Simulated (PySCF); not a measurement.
C3H9O3Si, charge +1, singlet, at a GFN2-xTB geometry (a state made from the parent by changing its charge); O3LYP/6-31G run with PySCF.

PySCF was given this input:
```python
from pyscf import gto, scf, dft

mol = gto.M(
    atom='''
C    -0.74134480    2.70764954   -0.13138883
O     0.08288275    1.55676876    0.03888895
Si   -0.00018666   -0.00012972   -0.00036092
O     1.27315413   -0.85519734    0.28185957
C     2.65468481   -0.70194695    0.59916505
O    -1.35521901   -0.70150624   -0.32290310
C    -1.91367944   -2.00557167   -0.46569038
H    -1.76008710    2.43681533   -0.39725625
H    -0.73429349    3.26119541    0.80686588
H    -0.29799489    3.31539997   -0.91936458
H     2.92959563    0.34476500    0.70301109
H     2.83785412   -1.23143511    1.53348060
H     3.23107694   -1.16218244   -0.20258873
H    -2.69702564   -2.11386226    0.28364450
H    -2.34819599   -2.06926013   -1.46268203
H    -1.16282244   -2.78092662   -0.33533620
''',
    basis='6-31g',
    charge=1,
    verbose=4,
)

mf = dft.RKS(mol)
mf.xc = 'o3lyp'
mf.kernel()
```

It wrote (shortened):

```
PySCF version 2.14.0

[INPUT] verbose = 4
[INPUT] num. atoms = 16
[INPUT] num. electrons = 64
[INPUT] charge = 1
[INPUT] spin (= nelec alpha-beta = 2S) = 0
[INPUT] symmetry False subgroup None
[INPUT] Mole.unit = angstrom
[INPUT] Symbol           X                Y                Z      unit          X                Y                Z       unit  Magmom
[INPUT]  1 C     -0.741344800000   2.707649540000  -0.131388830000 AA   -1.400938635870   5.116716071905  -0.248288904527 Bohr   0.0
[INPUT]  2 O      0.082882750000   1.556768760000   0.038888950000 AA    0.156625697951   2.941866595679   0.073489464772 Bohr   0.0
[INPUT]  3 Si    -0.000186660000  -0.000129720000  -0.000360920000 AA   -0.000352736278  -0.000245135273  -0.000682039953 Bohr   0.0
[INPUT]  4 O      1.273154130000  -0.855197340000   0.281859570000 AA    2.405912620059  -1.616088755057   0.532637392888 Bohr   0.0
[INPUT]  5 C      2.654684810000  -0.701946950000   0.599165050000 AA    5.016627237943  -1.326487489474   1.132257847911 Bohr   0.0
[INPUT]  6 O     -1.355219010000  -0.701506240000  -0.322903100000 AA   -2.560992767704  -1.325654668273  -0.610198423773 Bohr   0.0
[INPUT]  7 C     -1.913679440000  -2.005571670000  -0.465690380000 AA   -3.616330031811  -3.789981179487  -0.880027277045 Bohr   0.0
[INPUT]  8 H     -1.760087100000   2.436815330000  -0.397256250000 AA   -3.326082574380   4.604913589842  -0.750705513772 Bohr   0.0
[INPUT]  9 H     -0.734293490000   3.261195410000   0.806865880000 AA   -1.387613591151   6.162766163589   1.524755532456 Bohr   0.0
[INPUT] 10 H     -0.297994890000   3.315399970000  -0.919364580000 AA   -0.563128728620   6.265197936691  -1.737347264826 Bohr   0.0
[INPUT] 11 H      2.929595630000   0.344765000000   0.703011090000 AA    5.536133396423   0.651511427336   1.328498422632 Bohr   0.0
[INPUT] 12 H      2.837854120000  -1.231435110000   1.533480600000 AA    5.362767068269  -2.327075098074   2.897858351334 Bohr   0.0
[INPUT] 13 H      3.231076940000  -1.162182440000  -0.202588730000 AA    6.105850503998  -2.196206518379  -0.382837215623 Bohr   0.0
[INPUT] 14 H     -2.697025640000  -2.113862260000   0.283644500000 AA   -5.096639810530  -3.994620736454   0.536010421739 Bohr   0.0
[INPUT] 15 H     -2.348195990000  -2.069260130000  -1.462682030000 AA   -4.437447307902  -3.910334926182  -2.764068444023 Bohr   0.0
[INPUT] 16 H     -1.162822440000  -2.780926620000  -0.335336200000 AA   -2.197415943098  -5.255189684312  -0.633693577652 Bohr   0.0

nuclear repulsion = 404.341664136223
number of shells = 55
number of NR pGTOs = 214
number of NR cGTOs = 85
basis = 6-31g
ecp = {}

******** <class 'pyscf.dft.rks.RKS'> ********
method = RKS
initial guess = minao
damping factor = 0
level_shift factor = 0
DIIS = <class 'pyscf.scf.diis.CDIIS'>
diis_start_cycle = 1
diis_space = 8
diis_damp = 0
SCF conv_tol = 1e-09
SCF conv_tol_grad = None
SCF max_cycles = 50
direct_scf = True
direct_scf_tol = 1e-13
XC library pyscf.dft.libxc version 7.1.2
    S. Lehtola, C. Steigemann, M. J. T. Oliveira, and M. A. L. Marques,  SoftwareX 7, 1–5 (2018)
XC functionals = o3lyp
    W.-M. Hoe, A. J. Cohen, and N. C. Handy,  Chem. Phys. Lett. 341, 319–328 (2001)
    A. J. Cohen and N. C. Handy,  Mol. Phys. 99, 607 (2001)
radial grids:
    Treutler-Ahlrichs [JCP 102, 346 (1995); DOI:10.1063/1.469408] (M4) radial grids

becke partition: Becke, JCP 88, 2547 (1988); DOI:10.1063/1.454033
pruning grids: <function nwchem_prune>
grids dens level: 3
symmetrized grids: False
atomic radii adjust function: <function treutler_atomic_radii_adjust>
small_rho_cutoff = 0
Set gradient conv threshold to 3.16228e-05
Initial guess from minao.
tot grids = 192056
init E= -635.526266050804
  HOMO = -0.377570054957009  LUMO = -0.103239805307078  gap/eV = 7.46491
cycle= 1 E= -634.149954623666  delta_E= 1.38  |g|= 1.01  |ddm|=  3.7
  HOMO = -0.372117294360537  LUMO = -0.214250052925278  gap/eV = 4.29579
cycle= 2 E= -633.786254733931  delta_E= 0.364  |g|= 1.69  |ddm|=  2.4
  HOMO = -0.47998580711902  LUMO = -0.250450665016028  gap/eV = 6.24597
cycle= 3 E= -634.367225566319  delta_E= -0.581  |g|= 0.0496  |ddm|= 1.55
  HOMO = -0.47421753889376  LUMO = -0.239287363990956  gap/eV = 6.39278
cycle= 4 E= -634.367724729145  delta_E= -0.000499  |g|= 0.0263  |ddm|= 0.0937
  HOMO = -0.474147325215197  LUMO = -0.241063794534648  gap/eV = 6.34253
cycle= 5 E= -634.367916083534  delta_E= -0.000191  |g|= 0.00537  |ddm|= 0.0324
  HOMO = -0.474770739095913  LUMO = -0.241830718655128  gap/eV = 6.33862
cycle= 6 E= -634.367923321596  delta_E= -7.24e-06  |g|= 0.00121  |ddm|= 0.00613
  HOMO = -0.474727568877074  LUMO = -0.241643107433852  gap/eV = 6.34255
cycle= 7 E= -634.367923721219  delta_E= -4e-07  |g|= 0.000471  |ddm|= 0.00207
  HOMO = -0.474713883626219  LUMO = -0.241637182794184  gap/eV = 6.34234
cycle= 8 E= -634.367923760752  delta_E= -3.95e-08  |g|= 0.00016  |ddm|= 0.000487
  HOMO = -0.474725430657313  LUMO = -0.241641198345605  gap/eV = 6.34255
cycle= 9 E= -634.367923765955  delta_E= -5.2e-09  |g|= 3.8e-06  |ddm|= 0.000131
  HOMO = -0.474725440092983  LUMO = -0.241641066807505  gap/eV = 6.34255
cycle= 10 E= -634.367923765951  delta_E= 4.09e-12  |g|= 2.36e-07  |ddm|= 6.67e-06
  HOMO = -0.474725383531855  LUMO = -0.241640994648848  gap/eV = 6.34255
Extra cycle  E= -634.367923765953  delta_E= -1.82e-12  |g|= 2.43e-07  |ddm|= 6.61e-07
converged SCF energy = -634.367923765953
```
